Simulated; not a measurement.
All-electron atom: the tin ion Sn2+ in [Kr] 4d10 5s2.

Calculated with a radial shooting solver on a logarithmic mesh with Libxc functionals: Dirac Kohn-Sham, SOGGA, spin-unpolarised, spherical densities, point nucleus.

Energy parts (hartree):
total: -6175.11684
kinetic: 6502.26316
electron-nucleus: -14963.08304
Hartree: 2447.32842
exchange-correlation: -161.62538

Orbitals (lengths in bohr, moments of r in powers of bohr; <r^-3> diverges for s and p1/2; r(90%) holds 90 % of the orbital's charge):
| orbital | occ. | eigenvalue (hartree) | <r^-3> | <1/r> | r(90%) | <r^2> | small-component weight |
|---|---|---|---|---|---|---|---|
| 1s1/2 | 2 | -1065.631 | - | 53.07 | 0.0522 | 0.001143 | 3.37e-02 |
| 2s1/2 | 2 | -161.3737 | - | 12.31 | 0.194 | 0.01853 | 7.13e-03 |
| 2p1/2 | 2 | -150.8000 | - | 12.29 | 0.173 | 0.01377 | 7.16e-03 |
| 2p3/2 | 4 | -142.3308 | 4298 | 11.44 | 0.181 | 0.01507 | 6.83e-03 |
| 3s1/2 | 2 | -31.65011 | - | 4.349 | 0.499 | 0.1317 | 2.06e-03 |
| 3p1/2 | 2 | -27.35401 | - | 4.258 | 0.497 | 0.1266 | 2.01e-03 |
| 3p3/2 | 4 | -25.80752 | 800.0 | 4.051 | 0.513 | 0.1352 | 1.92e-03 |
| 3d3/2 | 4 | -18.20780 | 125.7 | 3.898 | 0.493 | 0.1161 | 1.80e-03 |
| 3d5/2 | 6 | -17.88848 | 117.3 | 3.844 | 0.498 | 0.1186 | 1.78e-03 |
| 4s1/2 | 2 | -5.55068 | - | 1.707 | 1.19 | 0.7588 | 5.57e-04 |
| 4p1/2 | 2 | -4.12185 | - | 1.590 | 1.27 | 0.8565 | 4.96e-04 |
| 4p3/2 | 4 | -3.84291 | 144.2 | 1.523 | 1.32 | 0.9166 | 4.69e-04 |
| 4d3/2 | 4 | -1.60663 | 15.60 | 1.233 | 1.68 | 1.392 | 3.24e-04 |
| 4d5/2 | 6 | -1.56801 | 14.39 | 1.215 | 1.71 | 1.428 | 3.17e-04 |
| 5s1/2 | 2 | -0.95563 | - | 0.5846 | 3.21 | 5.504 | 8.68e-05 |

The highest occupied level is 5s1/2 at -26.004 eV. The density falls to 0.001 e/bohr^3 at r = 3.68 bohr. For comparison, the ionisation energy in NIST's Atomic Spectra Database is 30.506 eV (measured). In exact Kohn-Sham theory the highest level is minus the ionisation energy, but local and semilocal functionals leave it too shallow, through self-interaction and a potential that decays too fast; potentials with the right tail come closer. Summed over all electrons, <r^2> = 34.40 bohr^2, which gives a Langevin (diamagnetic) susceptibility term of -27.2 x 10^-6 cm^3/mol.

The calculation behind this took 0.13 s (wall time) on one thread (processor not recorded).
